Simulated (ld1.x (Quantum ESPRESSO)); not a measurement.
**Building the TM potential for P (PBE, non-relativistic).**

The input file (ld1.x (Quantum ESPRESSO) 7.5):

```
&input
   title='P', zed=15., rel=0, dft='PBE', iswitch=3,
   config='[Ne] 3s2 3p3',
   nld=2, rlderiv=0.95, eminld=-15.0, emaxld=5.0, deld=0.04
 /
 &inputp
   pseudotype=2, tm=.true., lloc=-1, rcloc=0.65,
   nlcc=.true., rcore=0.35,
   file_pseudopw='P.UPF', file_wfcaegen='ae.wfc', file_wfcncgen='nc.wfc', file_beta='beta', file_chi='chi'
 /
2
2S  1  0   2.00   0.00  0.60  0.60  0.0
2P  2  1   6.00   0.00  0.85  0.85  0.0
 &test
   configts(1)='2s2 2p6 3s2 3p3'
 /
```

Command:

```bash
ld1.x < P.in > P.out
```

The program printed (shortened: banner, matrices, multipoles, cross overlaps and the repeated all-electron block are left out):

```
Program LD1 v.7.5
     --------------------------- All-electron run ----------------------------

     P

     atomic number is 15.00
     dft =PBE   lsd =0 sic =0 latt =0  beta=0.20 tr2=1.0E-14
     Exchange-correlation= PBE
                           (   1   4   3   4   0   0   0)
     mesh =1147 r(mesh) = 101.18493 a.u. xmin = -7.00 dx = 0.01250
     1 Ry =  13.60569312 eV

     n l     nl                  e(Ry)          e(Ha)          e(eV)
     1 0     1S 1( 2.00)      -152.7160       -76.3580     -2077.8067
     2 0     2S 1( 2.00)       -12.7198        -6.3599      -173.0613
     2 1     2P 1( 6.00)        -9.1512        -4.5756      -124.5080
     3 0     3S 1( 2.00)        -1.0213        -0.5106       -13.8952
     3 1     3P 1( 3.00)        -0.4055        -0.2028        -5.5176

     final scf error:  1.8E-15 reached in  26 iterations

     Etot =    -682.095522 Ry,    -341.047761 Ha,   -9280.382359 eV

     Ekin =     681.146967 Ry,     340.573484 Ha,    9267.476609 eV
     Encl =   -1623.813718 Ry,    -811.906859 Ha,  -22093.111137 eV
     Eh   =     306.420233 Ry,     153.210117 Ha,    4169.059659 eV
     Exc  =     -45.849005 Ry,     -22.924502 Ha,    -623.807490 eV

     normalization and overlap integrals

     s(1S/1S) =  1.000000  <r> =   0.1040  <r2> =    0.0145  r(max) =   0.0684
     s(2S/2S) =  1.000000  <r> =   0.5217  <r2> =    0.3244  r(max) =   0.4187
     s(2P/2P) =  1.000000  <r> =   0.4858  <r2> =    0.2963  r(max) =   0.3559
     s(3S/3S) =  1.000000  <r> =   1.9015  <r2> =    4.2098  r(max) =   1.5753
     s(3P/3P) =  1.000000  <r> =   2.3723  <r2> =    6.7831  r(max) =   1.8302

     ------------------------ End of All-electron run ------------------------

     --------------------- Generating NC pseudopotential ---------------------

      Generating local potential from pseudized AE potential:
      Matching radius rcloc =   0.6500

      Local pseudo, rcloc= 0.649 Estimated cut-off energy=    56.55 Ry

      Computing core charge for nlcc:

       r > 0.35 : true rho core
       r < 0.35 : rho core = a sin(br)/r    a=   2.88  b=   6.95

      Integrated core pseudo-charge :   5.07

      Wfc   2S  rcut= 0.602  Using Troullier-Martins method

      Wfc   2P  rcut= 0.854  Using Troullier-Martins method

     ------------------- End of pseudopotential generation -------------------

     Computing logarithmic derivative in   0.94954
     Computing logarithmic derivative in   0.94954
     Computing the partial wave expansion
     R is outside the sphere for l=    0 j= 0.00
     R is outside the sphere for l=    1 j= 0.00

     ---------------------- Testing the pseudopotential ----------------------

     P

     atomic number is 15.00   valence charge is 13.00
     dft =PBE   lsd =0 sic =0 latt =0  beta=0.20 tr2=1.0E-14
     mesh =1147 r(mesh) = 101.18493 xmin = -7.00 dx = 0.01250

     n l     nl             e AE (Ry)        e PS (Ry)    De AE-PS (Ry)
     1 0     2S   1( 2.00)      -12.71977      -12.71977        0.00000
     2 1     2P   1( 6.00)       -9.15117       -9.15117       -0.00000
     2 0     3S   1( 2.00)       -1.02128       -1.02262        0.00134
     3 1     3P   1( 3.00)       -0.40553       -0.39189       -0.01364  !

     eps = 6.1E-15  iter = 18

     Etot =    -682.095522 Ry,    -341.047761 Ha,   -9280.382359 eV
     Etotps =  -249.964363 Ry,    -124.982181 Ha,   -3400.938413 eV

     Ekin =     169.448871 Ry,      84.724435 Ha,    2305.469332 eV
     Encl =    -509.892523 Ry,    -254.946261 Ha,   -6937.441192 eV
     Ehrt =     169.944716 Ry,      84.972358 Ha,    2312.215653 eV
     Ecxc =     -30.534561 Ry,     -15.267280 Ha,    -415.443861 eV
     (Ecc =      -3.199876 Ry,      -1.599938 Ha,     -43.536536 eV)
     Epseu=     -48.930866 Ry,     -24.465433 Ha,    -665.738344 eV

     ---------------------- End of pseudopotential test ----------------------
```

ld1.x takes every shell without a wave as core, so the model core holds the 3p, 3s electrons as well and exchange and correlation see them twice. This cancels in the reference configuration, but the file is broken for other ones, and its errors say nothing about a proper core correction.

Generation and configuration tests took about 0.74 s on one core of a shared server CPU.

Transferability test of the new file with ld1.x, input:

```
&input
   title='P', zed=15., rel=0, dft='PBE', iswitch=2,
   config='[Ne] 3s2 3p3'
 /
 &test
   file_pseudo='P.UPF', nconf=8,
   configts(1)='2s2 2p6 3s2 3p3',
   configts(2)='2s2 2p6 3s2 3p2',
   configts(3)='2s2 2p6 3s2 3p1',
   configts(4)='2s2 2p6 3s2 3p0',
   configts(5)='2s2 2p6 3s1 3p3',
   configts(6)='2s1 2p6 3s2 3p3',
   configts(7)='2s2 2p5 3s2 3p3',
   configts(8)='2s2 2p6 3s2 3p3.3'
 /
```

```bash
ld1.x < P.test.in > P.test.out
```

Pseudopotential blocks of its output, shortened (energy terms left out):

```
     ---------------------- Testing the pseudopotential ----------------------

     n l     nl             e AE (Ry)        e PS (Ry)    De AE-PS (Ry)
     1 0     2S   1( 2.00)      -12.71977      -12.71977        0.00000
     2 1     2P   1( 6.00)       -9.15117       -9.15117       -0.00000
     2 0     3S   1( 2.00)       -1.02128       -1.02262        0.00134
     3 1     3P   1( 3.00)       -0.40553       -0.39189       -0.01364  !

     eps = 6.5E-15  iter = 18

     Etot =    -682.095522 Ry,    -341.047761 Ha,   -9280.382358 eV
     Etotps =  -249.964363 Ry,    -124.982181 Ha,   -3400.938413 eV

     ---------------------- End of pseudopotential test ----------------------

          ---------------------- Testing the pseudopotential ----------------------

     n l     nl             e AE (Ry)        e PS (Ry)    De AE-PS (Ry)
     1 0     2S   1( 2.00)      -13.50134      -13.49817       -0.00317
     2 1     2P   1( 6.00)       -9.93427       -9.92985       -0.00442
     2 0     3S   1( 2.00)       -1.70559       -1.71637        0.01078  !
     3 1     3P   1( 2.00)       -1.04566       -1.04138       -0.00429

     eps = 1.2E-15  iter = 19

     Etot =    -681.379515 Ry,    -340.689758 Ha,   -9270.640584 eV
     Etotps =  -249.257803 Ry,    -124.628902 Ha,   -3391.325178 eV
     dEtot_ae =       0.716007 Ry
     dEtot_ps =       0.706560 Ry,   Delta E=       0.009447 Ry

     ---------------------- End of pseudopotential test ----------------------

          ---------------------- Testing the pseudopotential ----------------------

     n l     nl             e AE (Ry)        e PS (Ry)    De AE-PS (Ry)
     1 0     2S   1( 2.00)      -14.44914      -14.43659       -0.01255  !
     2 1     2P   1( 6.00)      -10.88518      -10.86893       -0.01625  !
     2 0     3S   1( 2.00)       -2.48884       -2.51616        0.02732  !
     3 1     3P   1( 1.00)       -1.78494       -1.79622        0.01128  !

     eps = 3.8E-15  iter = 17

     Etot =    -679.971336 Ry,    -339.985668 Ha,   -9251.481330 eV
     Etotps =  -247.846722 Ry,    -123.923361 Ha,   -3372.126438 eV
     dEtot_ae =       2.124186 Ry
     dEtot_ps =       2.117641 Ry,   Delta E=       0.006545 Ry

     ---------------------- End of pseudopotential test ----------------------

          ---------------------- Testing the pseudopotential ----------------------

     n l     nl             e AE (Ry)        e PS (Ry)    De AE-PS (Ry)
     1 0     2S   1( 2.00)      -15.54115      -15.51066       -0.03049  !
     2 1     2P   1( 6.00)      -11.98212      -11.94407       -0.03806  !
     2 0     3S   1( 2.00)       -3.34445       -3.39931        0.05486  !
     3 1     3P   1( 0.00)       -2.59869       -2.63570        0.03701  !

     eps = 2.7E-15  iter = 16

     Etot =    -677.784790 Ry,    -338.892395 Ha,   -9221.731854 eV
     Etotps =  -245.637193 Ry,    -122.818597 Ha,   -3342.064268 eV
     dEtot_ae =       4.310733 Ry
     dEtot_ps =       4.327170 Ry,   Delta E=      -0.016437 Ry

     ---------------------- End of pseudopotential test ----------------------

          ---------------------- Testing the pseudopotential ----------------------

     n l     nl             e AE (Ry)        e PS (Ry)    De AE-PS (Ry)
     1 0     2S   1( 2.00)      -13.60846      -13.61721        0.00875  !
     2 1     2P   1( 6.00)      -10.04041      -10.04975        0.00934  !
     2 0     3S   1( 1.00)       -1.75543       -1.77023        0.01480  !
     3 1     3P   1( 3.00)       -1.08876       -1.08504       -0.00372

     eps = 7.9E-15  iter = 15

     Etot =    -680.716156 Ry,    -340.358078 Ha,   -9261.615121 eV
     Etotps =  -248.577639 Ry,    -124.288819 Ha,   -3382.071071 eV
     dEtot_ae =       1.379367 Ry
     dEtot_ps =       1.386724 Ry,   Delta E=      -0.007358 Ry

     ---------------------- End of pseudopotential test ----------------------

          ---------------------- Testing the pseudopotential ----------------------

     n l     nl             e AE (Ry)        e PS (Ry)    De AE-PS (Ry)
     1 0     2S   1( 1.00)      -14.89730      -14.98093        0.08363  !
     2 1     2P   1( 6.00)      -11.40772      -11.46525        0.05753  !
     2 0     3S   1( 2.00)       -1.93554       -1.94462        0.00908  !
     3 1     3P   1( 3.00)       -1.21796       -1.19669       -0.02127  !

     eps = 9.3E-15  iter = 21

     Etot =    -668.307502 Ry,    -334.153751 Ha,   -9092.786785 eV
     Etotps =  -236.134699 Ry,    -118.067350 Ha,   -3212.776254 eV
     dEtot_ae =      13.788020 Ry
     dEtot_ps =      13.829664 Ry,   Delta E=      -0.041643 Ry

     ---------------------- End of pseudopotential test ----------------------

          ---------------------- Testing the pseudopotential ----------------------

     n l     nl             e AE (Ry)        e PS (Ry)    De AE-PS (Ry)
     1 0     2S   1( 2.00)      -14.98940      -15.03964        0.05024  !
     2 1     2P   1( 5.00)      -11.53342      -11.52184       -0.01158  !
     2 0     3S   1( 2.00)       -1.93743       -1.94669        0.00926  !
     3 1     3P   1( 3.00)       -1.22097       -1.19735       -0.02362  !

     eps = 5.5E-15  iter = 17

     Etot =    -671.780394 Ry,    -335.890197 Ha,   -9140.037883 eV
     Etotps =  -239.651451 Ry,    -119.825725 Ha,   -3260.624093 eV
     dEtot_ae =      10.315129 Ry
     dEtot_ps =      10.312912 Ry,   Delta E=       0.002216 Ry

     ---------------------- End of pseudopotential test ----------------------

          ---------------------- Testing the pseudopotential ----------------------

     n l     nl             e AE (Ry)        e PS (Ry)    De AE-PS (Ry)
     1 0     2S   1( 2.00)      -12.52397      -12.52439        0.00042
     2 1     2P   1( 6.00)       -8.95515       -8.95575        0.00060
     2 0     3S   1( 2.00)       -0.84180       -0.84180       -0.00000
     3 1     3P   1( 3.30)       -0.23863       -0.22349       -0.01515  !

     eps = 7.1E-15  iter = 18

     Etot =    -682.191802 Ry,    -341.095901 Ha,   -9281.692309 eV
     Etotps =  -250.056306 Ry,    -125.028153 Ha,   -3402.189357 eV
     dEtot_ae =      -0.096280 Ry
     dEtot_ps =      -0.091943 Ry,   Delta E=      -0.004337 Ry

     ---------------------- End of pseudopotential test ----------------------
```
